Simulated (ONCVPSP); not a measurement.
# praseodymium (Pr): ONCV pseudisation with LDA (Perdew-Zunger), scalar-relativistic reference atom.

praseodymium (Pr), optimised norm-conserving Vanderbilt (ONCV), made with ONCVPSP 4.0.1 (LDA (Perdew-Zunger), scalar-relativistic). Core [Xe], reference 4f3 5d0.5 6s1.5. Waves: 6s: rc 3.35 bohr, ncon 3, nbas 7, qcut 2.3 1/bohr, 2 projectors, debl 2.2 Ha; p scattering state at 0.37 Ha: rc 3.45 bohr, ncon 4, nbas 7, qcut 2 1/bohr, 2 projectors, debl 2.5 Ha; 5d: rc 4.00 bohr, ncon 4, nbas 9, qcut 4.7 1/bohr, 1 projector; 4f: rc 1.60 bohr, ncon 4, nbas 8, qcut 11.7 1/bohr, 2 projectors, debl 3 Ha. Local part: polynomial inside 1.50 bohr (lpopt 3, dvloc0 0 Ha). Core correction: Teter function fitted to the true core (icmod 2), fcfact 0.2.

Problem. Is a potential produced?

Solution. No. ONCVPSP 4.0.1 stopped with "sratom123: lschfb convergence ERROR n,l,iter= 4 3 4": the all-electron bound-state solver failed for one shell.

Timing: the ONCVPSP run behind this lasted 0.05 s of wall time on one thread (processor not recorded).
